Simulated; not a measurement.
Reactions of H$_{8}$O$_{2}$Si$_{3}$, SMILES `O[SiH]([SiH3])O[SiH3]`.

Program: an electronic-structure code. Geometries: PBE0-D4/def2-TZVP. ΔE: electronic, gas phase. CCSD(T)/CBS adds triple-zeta CCSD(T) − MP2 to the extrapolated MP2 energy (def2 sets, frozen cores). This one scheme is used for every species. Double bonds are as drawn, so ΔE can hold a change between cis and trans. Functionals use def2-TZVPP. For Br, Ga, Ge outer-core shells are correlated without core-valence functions, which leaves a few kJ/mol of doubt a bond. Scalar relativity is left out up to krypton. Each species was taken in one conformer, which may not be the lowest. Close contacts that the SMILES don't draw, and that count in the energies: Cl···Al 2.59 Å in `[OH][Al]([F])[CH2]Cl`.

```
                                                                                         reaction  PBE0-D4 (kJ/mol)  MP2/CBS(def2) (kJ/mol)
          `O[SiH]([SiH3])O[SiH3]` + `[CH3][GaH][NH2]` → `C[SiH](O)[SiH3]` + `[NH2][GaH][O][SiH3]`                31                      35
          `O[SiH]([SiH3])O[SiH3]` + `O[Si](F)(Cl)Br` → `O[SiH](Br)O[SiH3]` + `O[Si](F)([SiH3])Cl`               -30                     -32
                                     `O[SiH]([SiH3])O[SiH3]` + HCl → `O[SiH]([SiH3])Cl` + silanol                 8                      10
                      `O[SiH]([SiH3])O[SiH3]` + `C/N=C/NC` → `C/N=C/N[SiH3]` + `C[SiH](O)O[SiH3]`              -129                    -157
`O[SiH]([SiH3])O[SiH3]` + `[OH][Al]([F])[CH2]Cl` → `O[SiH]([SiH3])CCl` + `[OH][Al]([F])[O][SiH3]`               -30                     -37
                 `O[SiH]([SiH3])O[SiH3]` + `[OH][Ge][F]` → `[F][Ge][O][SiH3]` + `O[SiH](O)[SiH3]`                 6                       5
                                      `O[SiH]([SiH3])O[SiH3]` + H–F → `O[SiH](F)[SiH3]` + silanol               -24                     -22
```

Give the CCSD(T)/CBS values in the same order. (Best estimate.)

The program gave: 35, -31, 15, -146, -34, 5, -23 kJ/mol.

Largest T1 diagnostic: 0.015, for `[OH][Ge][F]`.

Wall times of runs on species here (2 to 13 atoms): PBE0-D4/def2-TZVPP single point (21 runs), 0.15 to 10 s each on 2 to 4 threads, plus one NVIDIA H100 GPU for one of the runs; PBE0-D4/def2-TZVP vibrational analysis (18 runs), 1.2 s to 5 min each on 2 to 4 threads, plus one NVIDIA H100 GPU for 2 of the runs. They ran on various AMD EPYC, Arm Neoverse and Intel Xeon processors (where recorded). Some hosts and some GPUs were shared, and the program was a development build.
